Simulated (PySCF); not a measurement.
Precursor series Y CH3-Br. Gas-phase values, no solvent. One relaxed conformer stands for each flexible species; it need not be the lowest.

Level of theory: B3LYP-D3(BJ)/def2-TZVP // PBE-D3(BJ)/def2-SVP (PySCF). All candidates: neutral, multiplicity 1. B3LYP has the VWN-RPA correlation part, as in Gaussian. 

| Item | Result |
|---|---|
| HOMO | -8.23 eV |
| LUMO | -3.33 eV |
| HOMO–LUMO gap | 4.90 eV |

Q: Identify which member has these values.
A. [Y(CH3)(Br)2]
B. [Y(CH3)3]
C. [Y(CH3)2(Br)]
D. [Y(Br)3]

A: D, [Y(Br)3]. The others give [Y(CH3)3]: -6.13 eV, -2.08 eV, 4.05 eV; [Y(CH3)2(Br)]: -6.62 eV, -2.48 eV, 4.13 eV; [Y(CH3)(Br)2]: -7.18 eV, -2.92 eV, 4.26 eV
